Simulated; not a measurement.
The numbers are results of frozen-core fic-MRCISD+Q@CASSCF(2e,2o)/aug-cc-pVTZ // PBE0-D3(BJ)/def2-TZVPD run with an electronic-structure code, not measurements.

Input:
```yaml
crystal:
  periodic: [false, false, false]
  atoms:
    - { symbol: B, position_ang: [-0.835586, 0.244041, 0.317461] }
    - { symbol: S, position_ang: [0.852829, 0.572882, -0.318534] }
    - { symbol: H, position_ang: [-1.672409, -0.429422, -0.238157] }
    - { symbol: H, position_ang: [1.655166, -0.3875, 0.239229] }
basis:
  gaussian: { orbitals: aug-cc-pVTZ }
correlation:
  method: fic_mrcisd_q
  active_space: { window: { electrons: 2, orbitals: 2 } }
total_charge: -1
magnetization:
  spin_polarized: false
  initial_magnetization: 2
```

Output:

```
Functional definition: HF
807 factors; integrals over basis functions are off by at most 8.5e-4 eV
mean field evaluation 1: about -11514.5570 eV, gradient 2.2e1 eV
mean field evaluation 2: about -11514.6007 eV, gradient 2.2e1 eV
mean field evaluation 4: about -11518.0147 eV, gradient 9.2e0 eV
mean field evaluation 8: about -11518.7872 eV, gradient 7.0e-1 eV
mean field evaluation 16: about -11519.4942 eV, gradient 7.4e-2 eV
mean field evaluation 32: about -11518.6599 eV, gradient 3.6e-1 eV
mean field evaluation 64: about -11518.7478 eV, gradient 1.6e0 eV
mean field -11519.53045257 eV, -423.3349359136 hartree, gradient 2.5e-6 eV, S^2 2.000000; 6 other end points of the search recorded, 0 dependent functions left out
reference -11519.53045257 eV, -423.3349359136 hartree; 13, 11 occupied and 129, 131 virtual orbitals, 807 factors
state -11519.53045257 eV, -423.3349359136 hartree
contracted CI cycle   1: correlation 0.00000000 eV, 0.0000000000 hartree, residual 2.48e1 eV
contracted CI cycle   2: correlation -7.49495262 eV, -0.2754344286 hartree, residual 3.46e0 eV
contracted CI cycle   3: correlation -7.67783114 eV, -0.2821550903 hartree, residual 8.50e-1 eV
contracted CI cycle   4: correlation -7.68854802 eV, -0.2825489282 hartree, residual 2.36e-1 eV
contracted CI cycle   5: correlation -7.68961782 eV, -0.2825882428 hartree, residual 7.70e-2 eV
contracted CI cycle   6: correlation -7.68971964 eV, -0.2825919846 hartree, residual 2.34e-2 eV
contracted CI cycle   7: correlation -7.68972925 eV, -0.2825923375 hartree, residual 7.04e-3 eV
contracted CI cycle   8: correlation -7.68973004 eV, -0.2825923668 hartree, residual 2.01e-3 eV
contracted CI cycle   9: correlation -7.68973011 eV, -0.2825923692 hartree, residual 5.52e-4 eV
state -11519.53045257 eV, -423.3349359136 hartree; corrected -11528.18791769 eV, -423.6530918887 hartree
Total energy: -11528.18791769 eV, -423.6530918887 hartree
```
